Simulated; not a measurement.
Results of a calculation; reference values are marked as such.
Minus the highest occupied eigenvalue as an estimate of the ionisation energy, Re40+ to Re59+. The LB94 potential has the -1/r tail that LDA and GGA lack but no energy functional. Level of theory: non-relativistic Kohn-Sham, LB94 model potential, spin-polarised, spherical densities, point nucleus; open shells are filled with parallel spins first (spin-orbit coupling, left out, can overturn this in heavy ions); relativity is left out, which matters for an element this heavy (a radial shooting solver on a logarithmic mesh with Libxc functionals).

species      configuration     HOMO  -e(HOMO) (eV)  <r> (bohr)  IE, NIST (eV)       kind
Re40+    [Ar] 3d10 4s2 4p5  4p down         1946.7       0.418           1966     theory
Re41+    [Ar] 3d10 4s2 4p4  4p down         2002.0       0.415           2025     theory
Re42+    [Ar] 3d10 4s2 4p3    4p up         2063.0       0.414           2080     theory
Re43+    [Ar] 3d10 4s2 4p2    4p up         2119.2       0.411           2240     theory
Re44+    [Ar] 3d10 4s2 4p1    4p up         2175.9       0.408           2302     theory
Re45+        [Ar] 3d10 4s2       4s         2317.7       0.410           2450     theory
Re46+        [Ar] 3d10 4s1    4s up         2376.1       0.408         2514.5  semi-emp.
Re47+            [Ar] 3d10       3d         4210.1       0.176           4214       exp.
Re48+             [Ar] 3d9  3d down         4337.9       0.174           4335     theory
Re49+             [Ar] 3d8  3d down         4467.0       0.173           4468     theory
Re50+             [Ar] 3d7  3d down         4597.1       0.172           4609     theory
Re51+             [Ar] 3d6  3d down         4728.2       0.170           4745     theory
Re52+             [Ar] 3d5    3d up         4888.8       0.169           4877     theory
Re53+             [Ar] 3d4    3d up         5024.4       0.168           5099     theory
Re54+             [Ar] 3d3    3d up         5161.2       0.166           5236     theory
Re55+             [Ar] 3d2    3d up         5298.9       0.165           5388     theory
Re56+             [Ar] 3d1    3d up         5437.6       0.164           5528     theory
Re57+                 [Ar]       3p         5818.7       0.190           5919     theory
Re58+         [Ne] 3s2 3p5  3p down         5939.4       0.189           6042     theory
Re59+         [Ne] 3s2 3p4  3p down         6060.4       0.188           6176     theory

Reference values: NIST Atomic Spectra Database (exp. = measured, semi-emp. = semi-empirical, theory = theoretical value adopted there). Relativity is left out here, which matters for elements this heavy. Open shells are spherical and high-spin; term and fine-structure splittings are not resolved. For the highly charged ions the gap to NIST does not measure LB94 alone. Relativity, which these runs lack, binds the s electron of Re46+ more strongly by about 77 eV (Dirac minus Schroedinger energy of a one-electron ion with the same level; inner penetration adds to it), while NIST minus -e(HOMO) is 138.37 eV. Steps in the NIST column where removal passes from j = l + 1/2 to j = l - 1/2 have no counterpart in these runs.

Run times: 20 timed runs behind this took 0.07 to 0.12 s of wall time each (median 0.09 s), on one thread (processor not recorded).
